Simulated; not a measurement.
C2H6GeS can be A, `C[CH2][Ge][SH]`, or B, `C[C](=S)[GeH3]`.

Program: an electronic-structure code. Geometries: PBE0-D4/def2-TZVP. ΔE: electronic, gas phase. CCSD(T)/CBS is the MP2 limit (def2-TZVPP, def2-QZVPP) plus CCSD(T) − MP2 in def2-TZVPP, frozen cores. Functionals use def2-TZVPP. B3LYP here is the variant with VWN-RPA as its local correlation; programs differ in this. For Ge outer-core shells are correlated without core-valence functions, which leaves a few kJ/mol of doubt a bond. Scalar relativity is left out up to krypton. Each species was taken in one conformer, which may not be the lowest.

**Question.** Which isomer does CCSD(T)/CBS put lower? Give the gap. (Estimate.)

**Answer.** The calculation gave: A, by 29.7 kcal/mol.

**Question.** Give E(B) − E(A) in kcal/mol with MP2/def2-TZVPP, PBE-D4, ωB97M-V, HF/def2-TZVPP, B2PLYP, B3LYP-D4, B3LYP. (Estimate.)

**Answer.** The calculation gave: MP2/def2-TZVPP 26.4, PBE-D4 32.3, ωB97M-V 31.6, HF/def2-TZVPP 28.4, B2PLYP 29.4, B3LYP-D4 32.3, B3LYP 31.9. None reverses the order clearly.

Largest T1 diagnostic: 0.014.

In def2-TZVPP, CCSD(T) changes the Hartree–Fock value by −1.7 kcal/mol (the triples alone add −1.0 kcal/mol) and MP2 changes it by −2.0 kcal/mol.

Wall times of runs on species here (10 atoms): PBE-D4/def2-TZVPP single point (2 runs), 1.4 to 2.4 s each; CCSD(T)/def2-TZVPP single point (2 runs), 31 s to 2.2 min each. They ran on 4 threads of Arm Neoverse V2 or Intel Xeon 6975P-C. The hosts were shared, so the times are rough. The program was a development build.
